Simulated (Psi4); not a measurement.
HgI, charge +1, singlet, at a GFN2-xTB geometry of the parent state (such geometries of metal compounds can be far from the true shape) (a state made from the parent by changing its charge) (core potentials on Hg, I); Psi4 with CAM-B3LYP/def2-SV(P).

Input for Psi4:
```
memory 2 GB

molecule mol {
1 1
Hg   -0.000000   -0.000000   -1.184662
I     0.000000    0.000000    1.788169
}

set {
  basis def2-sv(p)
  reference rks
}

energy('cam-b3lyp')
print_variables()
```

It wrote (shortened):

```
   => Loading Basis Set <=

    Name: DEF2-SV(P)
    Role: ORBITAL
    Keyword: BASIS

    !!!  WARNING: ECP capability is in beta. Please check occupations closely.  !!!

         ---------------------------------------------------------
                                   SCF
               by Justin Turney, Rob Parrish, Andy Simmonett
                          and Daniel G. A. Smith
                              RKS Reference
         ---------------------------------------------------------

  ==> Geometry <==

    Molecular point group: c2v
    Full point group: C_inf_v

    Geometry (in Angstrom), charge = 1, multiplicity = 1:

       Center              X                  Y                   Z               Mass
    ------------   -----------------  -----------------  -----------------  -----------------
         HG           0.000000000000     0.000000000000    -1.147139234779   201.970643400000
         I            0.000000000000     0.000000000000     1.825691765221   126.904471900000

  Running in c2v symmetry.

  Rotational constants: A = ************  B =      0.02447  C =      0.02447 [cm^-1]
  Rotational constants: A = ************  B =    733.74068  C =    733.74068 [MHz]
  Nuclear repulsion =   89.002235692173556

  Charge       = 1
  Multiplicity = 1
  Electrons    = 44
  Nalpha       = 22
  Nbeta        = 22

  ==> Algorithm <==

  SCF Algorithm Type is DF.
  DIIS enabled.
  MOM disabled.
  Fractional occupation disabled.
  Guess Type is SAD.
  Energy threshold   = 1.00e-06
  Density threshold  = 1.00e-06
  Integral threshold = 1.00e-12

  ==> Primary Basis <==

  Basis Set: DEF2-SV(P)
    Blend: DEF2-SV(P)
    Number of shells: 21
    Number of basis functions: 51
    Number of Cartesian functions: 55
    Spherical Harmonics?: true
    Max angular momentum: 2

  Core potential: DEF2-SV(P)
    Number of shells: 8
    Number of ECP primitives: 39
    Number of ECP core electrons: 88
    Max angular momentum: 3

  ==> DFT Potential <==

   => LibXC <=

    Version 7.1.2
    S. Lehtola, C. Steigemann, M. J. T. Oliveira, and M. A. L. Marques,  SoftwareX 7, 1–5 (2018) (10.1016/j.softx.2017.11.002)

   => Composite Functional: CAM-B3LYP <=

    CAM-B3LYP Hyb-GGA Exchange-Correlation Functional

    T. Yanai, D. P. Tew, and N. C. Handy,  Chem. Phys. Lett. 393, 51 (2004) (10.1016/j.cplett.2004.06.011)

    Deriv               =              1
    GGA                 =           TRUE
    Meta                =          FALSE

    Exchange Hybrid     =           TRUE
    MP2 Hybrid          =          FALSE

   => Exchange Functionals <=

    0.3500         Becke 88 [omega = 0.3300]
    0.4600   Short-range recipe for B88 functional - erf [omega = 0.3300]

   => Exact (HF) Exchange <=

    0.4600            HF,LR [omega = 0.3300]
    0.1900               HF

   => Correlation Functionals <=

    0.1900   Vosko, Wilk & Nusair (VWN5)
    0.8100   Lee, Yang & Parr

   => LibXC Density Thresholds  <==

    XC_HYB_GGA_XC_CAM_B3LYP:  1.00E-14

   => Molecular Quadrature <=

    Radial Scheme          =       TREUTLER
    Pruning Scheme         =           NONE
    Nuclear Scheme         =       TREUTLER

    Blocking Scheme        =         OCTREE
    BS radius alpha        =              1
    Pruning alpha          =              1
    Radial Points          =             75
    Spherical Points       =            302
    Total Points           =          41072
    Total Blocks           =            398
    Max Points             =            254
    Max Functions          =             51
    Weights Tolerance      =       1.00E-15

   => Loading Basis Set <=

    Name: (DEF2-SV(P) AUX)
    Role: JKFIT
    Keyword: DF_BASIS_SCF

  ==> Integral Setup <==

  SCF_SUBTYPE=INCORE selected. In-core MEM_DF algorithm will be used.
  Using in-core AOs.

  ==> MemDFJK: Density-Fitted J/K Matrices <==

    J tasked:                   Yes
    K tasked:                   Yes
    wK tasked:                  Yes
[...]

  Minimum eigenvalue in the overlap matrix is 1.0459711544E-02.
  Reciprocal condition number of the overlap matrix is 2.9963148422E-03.
    Using symmetric orthogonalization.

  ==> Pre-Iterations <==

  SCF Guess: Superposition of Atomic Densities via on-the-fly atomic UHF (no occupation information).

   -------------------------
    Irrep   Nso     Nmo
   -------------------------
     A1        25      25
     A2         4       4
     B1        11      11
     B2        11      11
   -------------------------
    Total      51      51
   -------------------------

  ==> Iterations <==

                           Total Energy        Delta E     RMS |[F,P]|

   @DF-RKS iter SAD:  -447.08571600419788   -4.47086e+02   0.00000e+00
    Occupation by irrep:
             A1    A2    B1    B2
    DOCC [    11,    2,    5,    4 ]
    NA   [    11,    2,    5,    4 ]
    NB   [    11,    2,    5,    4 ]

   @DF-RKS iter   1:  -450.42483528738995   -3.33912e+00   2.02203e-02 ADIIS/DIIS
    Occupation by irrep:
             A1    A2    B1    B2
    DOCC [    10,    2,    5,    5 ]
    NA   [    10,    2,    5,    5 ]
    NB   [    10,    2,    5,    5 ]

   @DF-RKS iter   2:  -448.74667564446344    1.67816e+00   4.76697e-02 ADIIS/DIIS
   @DF-RKS iter   3:  -450.79974265379076   -2.05307e+00   6.50457e-03 ADIIS/DIIS
   @DF-RKS iter   4:  -450.81473907327114   -1.49964e-02   2.63573e-03 ADIIS/DIIS
   @DF-RKS iter   5:  -450.82054328043307   -5.80421e-03   5.26957e-04 ADIIS/DIIS
   @DF-RKS iter   6:  -450.82082565771964   -2.82377e-04   1.73844e-04 ADIIS/DIIS
   @DF-RKS iter   7:  -450.82085448340183   -2.88257e-05   3.17717e-05 DIIS
   @DF-RKS iter   8:  -450.82085642957986   -1.94618e-06   8.13914e-06 DIIS
   @DF-RKS iter   9:  -450.82085653598745   -1.06408e-07   3.99340e-06 DIIS
   @DF-RKS iter  10:  -450.82085654827898   -1.22915e-08   5.59915e-07 DIIS
  Energy and wave function converged.

  ==> Post-Iterations <==

   Electrons on quadrature grid:
      Ntotal   =   44.0000118752 ; deviation = 1.188e-05

    Orbital Energies [Eh]
    ---------------------

    Doubly Occupied:

[...]
       5B2    -0.532062

    Virtual:

[...]
    Final Occupation by Irrep:
             A1    A2    B1    B2
    DOCC [    10,    2,    5,    5 ]
    NA   [    10,    2,    5,    5 ]
    NB   [    10,    2,    5,    5 ]

  @DF-RKS Final Energy:  -450.82085654827898

   => Energetics <=

    Nuclear Repulsion Energy =             89.0022356921735565
    One-Electron Energy =                -954.5876727533247958
    Two-Electron Energy =                 440.6744349850606568
    DFT Exchange-Correlation Energy =     -25.9098544721884245
    Empirical Dispersion Energy =           0.0000000000000000
    VV10 Nonlocal Energy =                  0.0000000000000000
    Total Energy =                       -450.8208565482789822

Computation Completed

Properties will be evaluated at   0.000000,   0.000000,   0.000000 [a0]

Properties computed using the SCF density matrix

 Multipole Moments:

 ------------------------------------------------------------------------------------
     Multipole            Electronic (a.u.)      Nuclear  (a.u.)        Total (a.u.)
 ------------------------------------------------------------------------------------

 L = 1.  Multiply by 2.5417464519 to convert [e a0] to [Debye]
 Dipole X            :          0.0000000            0.0000000            0.0000000
 Dipole Y            :          0.0000000            0.0000000            0.0000000
 Dipole Z            :        -43.7128161           42.8958560           -0.8169600
 Magnitude           :                                                    0.8169600

 ------------------------------------------------------------------------------------

  Variable Map:
  ----------------------------------------------------------------------------
[...]
  Array Variable Map:
  ----------------------------------------------------------------------------
[...]
[...]
```
